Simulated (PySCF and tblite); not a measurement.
3 regioisomers of C₄H₁₀OSi:

```json
{"isomer": "A", "SMILES": "[OH:1][C@@H:2]1[CH2:3][CH2:4][CH2:5][SiH2:6]1"}
{"isomer": "B", "SMILES": "[OH:1][C@@H:2]1[CH2:3][CH2:4][SiH2:5][CH2:6]1"}
{"isomer": "C", "SMILES": "[OH:1][SiH:2]1[CH2:3][CH2:4][CH2:5][CH2:6]1"}
```

Computed spectrum of one of them (conformer average at 298.15 K; GFN1-xTB geometries, energies B97-D/6-311G** (IEF-PCM, acetonitrile) (D3(BJ) added where defined), GIAO shieldings KT2/pcSseg-1 (IEF-PCM, acetonitrile); references on GFN2-xTB geometries), in ppm: ¹H (against TMS): 2.00 (2H), 1.76 (2H), 1.09 (2H), 1.08 (2H). ¹³C (against TMS): 33.6 (2C), 22.0 (2C). ²⁹Si (against TMS): -4.2 (1Si). Of the H, only those on carbon are given.

(1) Which isomer is it?

H on N, O and S are left out: they exchange, and hydrogen bonds move them by several ppm. Unscaled ²⁹Si shifts at such levels can be off by tens of ppm; differences between conformers or isomers are more reliable. Shifts are unscaled: against experiment ¹³C can be off by 15 ppm or more and ¹H by 0.8 ppm.

Answers

(1) C. It shows 2 carbon signals, which only C gives by symmetry. Assigned: ¹H (against TMS): 2.00 (H4a/H5a, 2H), 1.76 (H4b/H5b, 2H), 1.09 (H3a/H6a, 2H), 1.08 (H3b/H6b, 2H). ¹³C (against TMS): 33.6 (C4/C5), 22.0 (C3/C6). ²⁹Si (against TMS): -4.2 (Si2). For comparison, at another level (GFN2-xTB geometries, energies B3LYP/def2-SVP (IEF-PCM, cyclohexane) (D3(BJ) added where defined), GIAO shieldings WP04/pcSseg-1 (IEF-PCM, cyclohexane)) the isomers give: A: ¹H (against TMS): 4.05 (H2, 1H), 1.89 (H3a, 1H), 1.83 (H4a, 1H), 1.78 (H4b, 1H), 1.41 (H3b, 1H), 1.03 (H5a, 1H), 0.66 (H5b, 1H). ¹³C (against TMS): 71.7 (C2), 43.5 (C3), 30.3 (C4), 12.2 (C5). ²⁹Si (against TMS): -25.1 (Si6). B: ¹H (against TMS): 4.47 (H2, 1H), 1.96 (H3a, 1H), 1.43 (H3b, 1H), 1.09 (H4a, 1H), 0.90 (H6a, 1H), 0.79 (H6b, 1H), 0.76 (H4b, 1H). ¹³C (against TMS): 81.5 (C2), 39.8 (C3), 22.2 (C6), 8.0 (C4). ²⁹Si (against TMS): -30.5 (Si5). C: ¹H (against TMS): 1.59 (H4a/H5a, 2H), 1.41 (H4b/H5b, 2H), 0.62 (H3b/H6b, 2H), 0.62 (H3a/H6a, 2H). ¹³C (against TMS): 32.2 (C4/C5), 17.0 (C3/C6). ²⁹Si (against TMS): 3.0 (Si2). H not on carbon is left out.

Time and hardware: the calculation behind this (16 atoms in its input) needed 6.4 min on one thread of Intel Xeon Platinum 8488C, with a peak memory of 0.9 GiB. The host was shared, so the time is rough.
